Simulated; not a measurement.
`[OH][GeH]([OH])[Cl]` + `ClCC1=CN1` → `[OH][GeH]([Cl])[CH2]Cl` + `OC1=CN1`  (formal exchange of groups at a Ge–O bond)

Calculated with an electronic-structure code (gas phase, PBE0-D4/def2-TZVP geometries, no zero-point term in ΔE). CCSD(T)/CBS is the MP2 limit (def2-TZVPP, def2-QZVPP) plus CCSD(T) − MP2 in def2-TZVPP, frozen cores. DFT in def2-TZVPP. B3LYP here is the variant with VWN-RPA as its local correlation; programs differ in this. For Ge outer-core shells are correlated without core-valence functions, which leaves a few kJ/mol of doubt a bond. Scalar relativity is left out up to krypton. Each species was taken in one conformer, which may not be the lowest.

CCSD(T)/CBS gives +100.0 kJ/mol.

Another level gave +92.0 kJ/mol. Which?
A. CCSD/def2-TZVPP
B. B3LYP-D4/def2-TZVPP
C. PBE0-D4/def2-TZVPP
D. PBE-D4/def2-TZVPP

B. B3LYP-D4 92.0, PBE-D4 82.8, CCSD/def2-TZVPP 101.1, PBE0-D4 87.0 kJ/mol.

Largest T1 diagnostic among the species: 0.014.

From PBE to PBE0 (25 % exact exchange), in def2-TZVPP and without D4, ΔE moves by +4.2 kJ/mol.

CCSD(T)/CBS has its own doubt, a few kJ/mol and more with outer-core shells, so smaller differences from it don't rank the levels.

Wall-clock times of runs on species here (7 to 9 atoms): PBE-D4/def2-TZVPP single point (4 runs), 1.4 to 8.5 s each on 2 to 4 threads; PBE0-D4/def2-TZVP vibrational analysis (3 runs), 46 s to 4 min each on 2 threads. They ran on various AMD EPYC, Arm Neoverse and Intel Xeon processors. The hosts were shared, so the times are rough. The program was a development build.
